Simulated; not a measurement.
A set of 12 reactions (group exchange), with CCSD(T)/CBS values in kJ/mol:

| reaction | ΔE |
| --- | --- |
| `NBC[SiH2]Cl` + `C=C[SiH3]` → `C=C[SiH2][SiH2]Cl` + `CBN` | 17.2 |
| `[F][AlH][SH]` + `CCC` → `C[CH](C)[AlH][SH]` + H–F | 204.0 |
| `BC(Cl)BO` + `CCC` → `CCCBO` + `BCCl` | 31.4 |
| `NC[SiH2]P` + `CC#N` → `N#C[SiH2]P` + `CCN` | -23.5 |
| `B[SiH](Cl)Br` + `C=CSC` → `C[SiH](Cl)Br` + `BSC=C` | -189.6 |
| `S[Si]Br` + CH₄ → `C[Si]S` + HBr | 138.0 |
| `N=C(Cl)C=O` + `C/C=C/O` → `C/C=C(\O)C=O` + `N=CCl` | -0.7 |
| `C[CH2][Al]([SiH3])[Cl]` + `C=C(O)NC` → `C=C([SiH3])NC` + `C[CH2][Al]([OH])[Cl]` | -169.9 |
| `S=C[SiH2][SnH3]` + `CO[SiH3]` → `CO[SiH2][SnH3]` + `[SiH3]C=S` | 11.1 |
| `[CH3][GeH]([F])[CH2]F` + `B/C=C(/C)F` → `[BH2][GeH]([CH3])[F]` + `C/C(F)=C/CF` | 48.7 |
| `[OH][Zr]([OH])([F])[F]` + `CCCBr` → `[OH][Zr]([F])([F])[Br]` + `CCCO` | 7.3 |
| `OC[SiH2][SiH3]` + `OC[SiH](O)S` → `O[SiH](S)[SiH2][SiH3]` + `OCCO` | -18.5 |

Program: an electronic-structure code. Geometries: PBE0-D4/def2-TZVP. ΔE: electronic, gas phase. CBS: MP2 limit from def2 TZ/QZ plus the TZ coupled-cluster correction, frozen cores. This one scheme is used for every species. Double bonds are as drawn, so ΔE can hold a change between cis and trans. Functionals use def2-TZVPP. B3LYP here is the variant with VWN-RPA as its local correlation; programs differ in this. Elements past krypton have def2 core potentials. For Br, Ge, Sn, Zr outer-core shells are correlated without core-valence functions, which leaves a few kJ/mol of doubt a bond. Scalar relativity is left out up to krypton. Each species was taken in one conformer, which may not be the lowest. Close contacts that the SMILES don't draw, and that count in the energies: Br···B 2.50 Å in `B[SiH](Cl)Br`.

(1) Give the mean, mean absolute and largest difference (level minus CCSD(T)/CBS, kJ/mol) for: r2SCAN-D4, B3LYP-D4, ωB97X-V, r2SCAN, PBE0, SCS-MP2/def2-TZVPP, CCSD/def2-TZVPP, CCSD(T)/def2-TZVPP, HF/def2-QZVPP, MP2/def2-QZVPP, SCS-MP2/def2-QZVPP, HF/CBS(def2), MP2/CBS(def2), CCSD/CBS(def2). (Estimate.)

The largest T1 diagnostic in the set is 0.017, for `[OH][Zr]([OH])([F])[F]` (customary mark 0.02).

CCSD(T)/CBS is a level of theory with its own doubt, and the functionals carry their triple-zeta basis error, so these figures describe this set and don't rank the functionals.

## Answers

(1) Computed: 
```
             level  mean  mean absolute  largest
         r2SCAN-D4   2.7            5.9     13.0
          B3LYP-D4   2.2            4.0      7.2
           ωB97X-V   1.3            3.6     14.6
            r2SCAN   3.0            6.1     13.6
              PBE0   2.0            6.9     28.3
SCS-MP2/def2-TZVPP   0.7            3.7     -8.3
   CCSD/def2-TZVPP  -0.4            2.6     -6.5
CCSD(T)/def2-TZVPP  -0.2            1.5     -5.4
     HF/def2-QZVPP  -0.2            8.7     34.4
    MP2/def2-QZVPP   1.1            4.2    -12.6
SCS-MP2/def2-QZVPP   0.8            4.1    -10.9
      HF/CBS(def2)  -0.2            8.7     34.8
     MP2/CBS(def2)   1.2            4.5    -13.5
    CCSD/CBS(def2)  -0.3            1.4      5.2
```

Wall times of runs on species here (2 to 14 atoms): PBE0-D4/def2-TZVPP single point (47 runs), 0.15 to 6 s each on 2 to 4 threads; r2SCAN-D4/def2-TZVPP single point (47 runs), 0.5 to 8 s each on 2 to 4 threads; wB97X-V/def2-TZVPP single point (47 runs), 0.4 to 12 s each on 2 to 4 threads; MP2/def2-QZVPP single point (40 runs), 8.5 to 40 s each on 2 to 4 threads; PBE0-D4/def2-TZVP relaxation (47 runs), 0.76 s to 1.7 min each on 2 to 4 threads; CCSD(T)/def2-TZVPP single point (47 runs), 0.25 s to 15 min each on 2 to 4 threads, plus one NVIDIA H100 GPU for one of the runs. They ran on various AMD EPYC, Arm Neoverse and Intel Xeon processors (where recorded). Some hosts and some GPUs were shared with other jobs. The program was a development build.
